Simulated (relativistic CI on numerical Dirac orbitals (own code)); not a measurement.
## Sensitivity of the levels of Ts⁴⁴⁺ to α and to the nuclear radius

Calculated at this level of theory: Dirac-Coulomb-Breit CI, orbitals from a KLI potential per configuration, derivatives by finite differences, unscaled Slater integrals, QED left out (own radial code, finite nucleus).

Configuration list (outside the closed core [Kr] 4d10 4f14): 5s2 5p6 5d5, 5s2 5p6 5d4 5f, 5s2 5p4 5d7, 5s2 5p6 5d4 6s, 5s 5p6 5d6, 5s2 5p6 5d3 6s2, 5p6 5d7, 5p6 5d5 6s2. Levels of other configurations are missing.

With x = (α/α₀)² − 1 an excitation energy changes as ω = ω₀ + qx; K = 2q/ω₀ is the relative enhancement. Terms are leading LS components, so labels can repeat. The field-shift factor is F = δν/δ⟨r²⟩ for the transition from the lowest level.

Lowest level 5s2 5p6 5d5 2D_5/2.

```tsv
Level	ω₀ (cm⁻¹)	q (cm⁻¹)	F (GHz/fm²)
5s2 5p6 5d5 6S_5/2	376314	423600	246
5s2 5p6 5d5 4G_7/2	411418	421200	247
5s2 5p6 5d5 4D_3/2	414172	422700	243
5s2 5p6 5d5 2H_11/2	420928	419000	252
5s2 5p6 5d5 2G_9/2	434901	422000	250
5s2 5p6 5d5 2D_5/2	444341	423600	255
5s2 5p6 5d5 2F_7/2	456598	422600	247
5s2 5p6 5d5 2S_1/2	456946	430100	253
5s2 5p6 5d5 2D_3/2	508673	429500	263
5s2 5p6 5d5 6S_5/2	781365	845200	485
5s2 5p6 5d5 4D_7/2	810976	845800	488
5s2 5p6 5d5 4G_11/2	817528	843200	495
5s2 5p6 5d5 4G_9/2	820752	844400	491
```

At this charge energies of transitions that change n are usually good to better than 1 %, and those within a shell (Δn = 0) to a few per cent.

Problem. Which transition from the lowest level has the largest |K|?

Solution. 5s2 5p6 5d5 6S_5/2 at 376314 cm⁻¹, K = 2.25.
